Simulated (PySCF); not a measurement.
# TlAt at BLYP

Computed with BLYP; basis Tl cc-pVDZ-PP with ECP60, At cc-pVDZ-PP with ECP60; scalar-relativistic core potentials; PySCF 2.14.

- state: ¹Σ⁺ (singlet), closed shell
- bond length: 300.2 pm
- harmonic wavenumber: 118 cm⁻¹
- force constant: 0.846 mdyn/Å
- rotational constant Be: 0.01804 cm⁻¹
- anharmonicity ωexe: 0.188 cm⁻¹
- vibration–rotation constant αe: 4.02e-05 cm⁻¹
- well depth De to Tl + At: 3.30 eV
- dissociation energy D0: 3.30 eV
- HOMO–LUMO gap: 2.77 eV
- bond order (Mayer): 1.13
- dipole moment (positive dipole means Tl(−)At(+)): -4.07 D

Spin–orbit coupling is left out, which matters for elements this heavy, above all for dissociation energies.
